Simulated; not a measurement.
Se IX, configuration [Ar] 3d8. All-electron calculation, scalar-relativistic Kohn-Sham, PBE, spin-polarised, spherical densities, point nucleus; open shells are filled with parallel spins first. Program: a radial shooting solver on a logarithmic mesh with Libxc functionals.

Normalised radial functions P(r) = r R(r), r in bohr:

```
   r/bohr * 3s up, o 3p up, + 3d up (the largest magnitude, 1.5, reaches the edge; | marks zero, & curves that meet)
  0.00414                             &  *
 0.004668                             &   *
 0.005221                             &   *
 0.005839                             &    *
 0.006584                             &    *
 0.007364                             &    *
 0.008237                             +o    *
 0.009287                             +o    *
  0.01039                             +o     *
  0.01171                             +o     *
   0.0131                             +o      *
  0.01465                             +o      *
  0.01652                             + o     *
  0.01848                             + o     *
  0.02067                             +  o     *
   0.0233                             +  o     *
  0.02607                             +   o   *
  0.02916                             +   o   *
  0.03287                             +    o *
  0.03677                             +     &
  0.04146                             |+   * o
  0.04637                             |+  *   o
  0.05186                             |+*      o
  0.05848                            *|+        o
  0.06541                          *  | +         o
  0.07316                        *    | +          o
  0.08249                     *       |  +         o
  0.09226                   *         |   +         o
    0.104                *            |    +        o
   0.1164               *             |     +       o
   0.1301              *              |      +     o
   0.1467               *             |        + o
   0.1641                *            |        o+
   0.1836                   *         |    o      +
    0.207                       *     |o            +
   0.2315                          o *|               +
    0.259                     o       |   *             +
    0.292                o            |         *         +
   0.3266           o                 |               *     +
   0.3682       o                     |                    * +
   0.4118     o                       |                       +*
   0.4606   o                         |                       +  *
   0.5194   o                         |                      +   *
   0.5809    o                        |                     +   *
   0.6498       o                     |                   +  *
   0.7326          o                  |                 +*
   0.8195             o               |              &
   0.9166                 o           |          *+
    1.033                    o        |       * +
    1.156                       o     |    * +
    1.303                         o   |  * +
    1.458                           o | *+
     1.63                            o|*+
    1.838                            o*+
    2.056                             &+
```

3s up: eigenvalue -369.25 eV, 2 radial nodes at r = 0.0568, 0.239 bohr, <r> = 0.561 bohr, 90 % of the charge inside 0.830 bohr. 3p up: eigenvalue -308.09 eV, 1 radial node at r = 0.214 bohr, <r> = 0.569 bohr, 90 % of the charge inside 0.863 bohr. 3d up: eigenvalue -207.41 eV, 0 radial nodes, <r> = 0.571 bohr, 90 % of the charge inside 0.921 bohr.

Run time: the run behind this took 0.19 s of wall time on one thread of Arm Neoverse N1. The host was shared, so the time is rough.
